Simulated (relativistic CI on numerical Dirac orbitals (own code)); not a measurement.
## Slater and spin-orbit integrals, Po XXX

Calculated at this level of theory: Dirac-Coulomb-Breit CI, orbitals from a KLI potential per configuration, model QED (radiative potential, 1s self-energy scaled to tabulated hydrogen-like ionisation energies), unscaled Slater integrals (own radial code, finite nucleus).

Slater integrals F^k, G^k are unscaled and averaged over j, outside the closed core [Ar] 3d10 4d10; ζ comes from projecting the Hamiltonian with its Breit term on Σ l·s of the shell.

- 4s²4p⁶4f⁹: F^2(4f,4f) = 273640, F^4(4f,4f) = 177740, F^6(4f,4f) = 129770, ζ(4f) = 15867 cm⁻¹; <r>(4f) = 0.3801, <r^2>(4f) = 0.1665 (bohr units).
- 4s²4p⁶4f⁸5s: F^2(4f,4f) = 276250, F^4(4f,4f) = 179550, F^6(4f,4f) = 131130, ζ(4f) = 16206, G^3(4f,5s) = 39130 cm⁻¹; <r>(4f) = 0.3771, <r^2>(4f) = 0.1638, <r>(5s) = 0.6805, <r^2>(5s) = 0.5161 (bohr units).
- 4s²4p⁶4f⁷5s²: F^2(4f,4f) = 279040, F^4(4f,4f) = 181480, F^6(4f,4f) = 132580, ζ(4f) = 16549 cm⁻¹; <r>(4f) = 0.3739, <r^2>(4f) = 0.1609 (bohr units).

Averages of the first 7 configurations, taken without configuration mixing, which lowers the lowest level and can move excited configurations by several eV; other configurations of the list can lie among them:

| Configuration | Parity | States | Average energy above the lowest level (eV) |
| --- | --- | --- | --- |
| 4s²4p⁶4f⁹ | odd | 2002 | 26.4 |
| 4s²4p⁶4f⁸5s | even | 6006 | 169.8 |
| 4s²4p⁶4f⁷5s² | odd | 3432 | 324.8 |
| 4s²4p⁵4f¹⁰ | odd | 6006 | 612.2 |
| 4s4p⁶4f¹⁰ | even | 2002 | 847.3 |
| 4s²4p⁶4f⁸6s | even | 6006 | 525.5 |
| 4p⁶4f¹¹ | odd | 364 | 1671.1 |

The run behind this took 1.6 s (wall time) on one thread (processor not recorded).
